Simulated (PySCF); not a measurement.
Compound: C3H6OSi.
Z-matrix (Å and degrees, GFN2-xTB geometry), rows numbered from 1:
```
O 
C   1  1.2022
C   2  1.5195  1  128.81
C   3  1.5426  2   99.07  1  -178.86
Si  4  1.9220  3   93.33  2    -0.85
H   3  1.0900  2  111.29  1   -58.58
H   3  1.0901  2  111.11  1    61.22
H   4  1.0880  3  112.59  2  -120.92
H   4  1.0881  3  112.33  2   118.45
H   5  1.4597  2  116.10  1   -68.52
H   5  1.4596  2  116.61  1    66.57
```

The computed photoelectron lines, unassigned: C 1s: 290.34 (area 1), 290.83 (area 1), 292.72 (area 1) eV; O 1s: 537.80 eV; Si 1s: 1846.41 eV; Si 2p3/2: 106.73 eV.

Method: delta-SCF UKS SCAN, pcX-2 on the ionised atom, pcseg-1 elsewhere, spin-free X2C (PySCF 2.14.0). Isolated species at its GFN2-xTB geometry, gas phase.

(1) Which carbon gives which C 1s line?

Answers

(1) 290.34 eV: C4 (sp3 carbon bound to silicon); 290.83 eV: C3 (sp3 carbon next to a carbonyl); 292.72 eV: C2 (carbonyl carbon). The listed C 1s values span 2.38 eV, from C4 (bonded to C, 2 H and Si) to C2 (bonded to O (double bond), C and Si). The widest gap between neighbouring values is 1.89 eV, between 290.83 and 292.72 eV. Summing the Pauling electronegativity differences to the bonded atoms, each weighted by its formal bond order, gives -1.35 for the lowest site and +1.13 for the highest; no listed site has a larger sum than the highest.

Bonded neighbours of each site: O1: C (double bond); C2: O (double bond), C and Si; C3: 2 C and 2 H; C4: C, 2 H and Si; Si5: 2 C and 2 H.

Q: Which effective nuclear charge Zeff reproduces each element's mean 1s value in the hydrogen-like formula E = 13.606 eV × Zeff²?

A: C (Z = 6): mean 291.3 eV, Zeff = 4.63, Z − Zeff = 1.37; O (Z = 8): mean 537.8 eV, Zeff = 6.29, Z − Zeff = 1.71; Si (Z = 14): mean 1846.4 eV, Zeff = 11.65, Z − Zeff = 2.35. Means run over the listed sites, weighted by atom count.

Spin contamination (⟨S²⟩ against 0.75 for a pure doublet) is marked for C 1s of C2 (0.86), which makes this value less certain. Spin–orbit and ligand-field terms were added within each 2p shell after the spin-free SCF. 2p1/2 minus 2p3/2 (ligand field included): Si 0.62 eV.

Time and hardware: the PySCF run behind this (11 atoms in its input) took 88 s (wall time) on one thread of Arm Neoverse N1, with a peak memory of 0.45 GiB. The host was shared with other jobs.
